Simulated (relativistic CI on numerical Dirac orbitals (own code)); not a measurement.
# Level scheme of Lv LXXIX

These numbers are calculated, not measured: Dirac-Coulomb-Breit CI, KLI orbitals optimised for each configuration, model QED (radiative potential, 1s self-energy scaled to tabulated hydrogen-like ionisation energies up to Z = 110 and extrapolated), unscaled Slater integrals (own radial code, finite nucleus).

Configuration list (outside the closed core [Ar] 3d10): 4s2.4p6.4d2, 4s2.4p6.4d.4f, 4s2.4p5.4d3, 4s2.4p5.4d2.4f, 4s.4p6.4d3, 4s.4p6.4d2.4f, 4s2.4p6.4f.5s, 4s2.4p6.4d.5s, 4s2.4p6.4d.5p, 4s2.4p5.4d2.5s, 4s2.4p6.4d.5d, 4s2.4p6.4d.5f, 4s2.4p6.5s.5p, 4s2.4p6.4d.5g, 4s2.4p6.4d.6s, 4s2.4p6.4d.7s, 4s2.4p6.4f2, 4s2.4p5.4f3, 4s.4p6.4f3, 4p6.4d4, 4p5.4d5, 4p5.4d4.4f, 4s2.4p6.4f.5p, 4s2.4p5.4f2.5p, 4s.4p6.4f2.5p, 4s2.4p6.5s2, 4s2.4p5.4f.5s2, 4s.4p6.4f.5s2, 4s2.4p6.5p2, 4s2.4p5.4f.5p2, 4s.4p6.4f.5p2, 4s.4p6.4d.5s2, 4s.4p5.4d.4f.5s2, 4p6.4d.4f.5s2, 4p6.4d2.5s2, 4p5.4d3.5s2, 4p5.4d2.4f.5s2. Double excitations out of closed p, d and f shells are left out; levels of such configurations are missing from the list, as are those of other unlisted configurations, and high levels can miss mixing partners. These lack a partner that the ground configuration has and come out too high: 4s2.4p5.4d2.5s.

The lowest level is 4s2.4p6.4d2 3F_2, with 69 % of that term; Hund's rules for 4s2.4p6.4d2 give 3F with J = 2, in agreement.

```tsv
No.	Configuration	Term	J	E (eV)	%	Landé g	Lifetime (s)
1	4s2.4p6.4d2	3F	2	0.000	69	0.775	
2	4s2.4p6.4d2	3P	0	17.899	63		6.81e-02
3	4s2.4p6.4d2	3F	3	189.929	100	1.069	1.60e-08
4	4s2.4p6.4d2	3P	2	197.420	50	1.156	3.53e-08
5	4s2.4p6.4d2	1G	4	200.565	77	1.041	8.70e-06
6	4s2.4p6.4d2	3P	1	200.712	100	1.487	2.52e-08
7	4p5.4d3(2D)	3D°	2	329.112	28	1.069	2.15e-11
8	4p5.4d3(2D)	3P°	1	335.603	25	1.037	1.17e-11
9	4p5.4d3(2D)	3P°	0	335.882	52		5.63e-08
10	4p5.4d3(2D)	3F°	3	337.994	26	1.053	4.23e-11
11	4s2.4p6.4d2	3F	4	385.832	77	1.180	1.25e-08
12	4s2.4p6.4d2	1D	2	392.390	48	1.190	1.23e-08
13	4s2.4p6.4d2	1S	0	410.108	63		1.06e-08
14	4p5.4d3(4F)	5F°	3	510.079	36	1.247	3.20e-11
15	4p5.4d3(2P)	3P°	2	515.245	22	1.422	3.65e-11
16	4p5.4d3(4F)	5G°	4	515.469	30	1.170	6.28e-11
17	4p5.4d3(4F)	5D°	1	520.589	40	1.022	2.21e-11
18	4p5.4d3(4F)	5D°	2	520.688	37	1.151	1.18e-11
19	4p5.4d3(2F)	3G°	5	522.403	34	1.122	3.02e-11
20	4p5.4d3(2G)	3H°	6	522.640	41	1.091	5.91e-03
21	4p5.4d3(4F)	5D°	0	522.828	42		2.05e-11
22	4p5.4d3(2G)	3F°	4	523.089	27	1.056	3.16e-11
23	4p5.4d3(4F)	3G°	3	523.351	43	1.036	2.46e-11
24	4p5.4d3(4F)	3G°	4	529.339	34	1.082	5.76e-11
25	4p5.4d3(4P)	3D°	2	530.718	33	1.199	2.49e-11
26	4p5.4d3(2P)	3S°	1	530.917	31	1.595	1.18e-11
27	4p5.4d3(2G)	3G°	3	533.018	28	1.112	1.45e-11
28	4p5.4d3(2G)	1H°	5	536.945	33	1.055	6.36e-11
29	4p5.4d3(2H)	3G°	3	539.261	36	0.855	1.09e-12
30	4p5.4d3(2D)	3F°	4	544.797	45	1.183	7.24e-11
31	4p5.4d3(2G)	3F°	2	545.339	29	0.898	9.02e-13
32	4p5.4d3(2D)	3P°	2	549.039	29	1.139	4.23e-12
33	4p5.4d3(2D)	3D°	3	557.162	47	1.220	4.09e-11
34	4p5.4d3(2F)	3D°	1	561.714	24	0.910	7.63e-13
35	4s2.4p6.4d.4f	3H°	4	565.210	82	0.825	6.06e-11
36	4p5.4d3(4P)	3D°	1	566.304	42	0.750	1.54e-13
37	4s2.4p6.4d.4f	3F°	2	594.759	32	0.818	1.18e-13
38	4s2.4p6.4d.4f	3G°	3	616.535	47	0.836	7.54e-14
39	4s2.4p6.4d.4f	3D°	1	624.756	25	0.938	9.00e-14
40	4s2.4p6.4d.4f	3G°	4	634.105	40	1.064	1.59e-12
41	4s2.4p6.4d.4f	3F°	3	639.534	44	1.143	1.42e-12
42	4s2.4p6.4d.4f	3H°	5	643.263	58	1.033	1.92e-12
43	4s2.4p6.4d.4f	3P°	2	646.734	51	1.314	1.54e-12
44	4p5.4d3(4F)	5F°	4	700.726	31	1.254	6.38e-11
45	4p5.4d3(4F)	5G°	5	705.901	50	1.218	2.41e-11
```

Energies count from the lowest computed level; ° marks odd parity; lifetimes are radiative, by E1, M1, E2, M2, E3 decay to levels of this space only. Percentages are summed over parent terms; the parents shown are those of the largest component, closed shells are left out there.

The mean weight of the leading LS term, summed over parents, in these 45 levels is 45 %, and that of the leading jj configuration (from the same eigenvectors) 93 %, so jj coupling describes them better and the LS labels are nominal.

At this charge energies of transitions that change n are usually good to better than 1 %, and those within a shell (Δn = 0) to a few per cent.

LS names give the leading component of a level, which can be under half, so a name can repeat, a term be missing and a line seem to break the LS rules.

Time and hardware: the calculation behind this took 8.7 s of wall time on one thread of Intel Xeon Platinum 8375C (Ice Lake). The host was shared, so the time is rough.
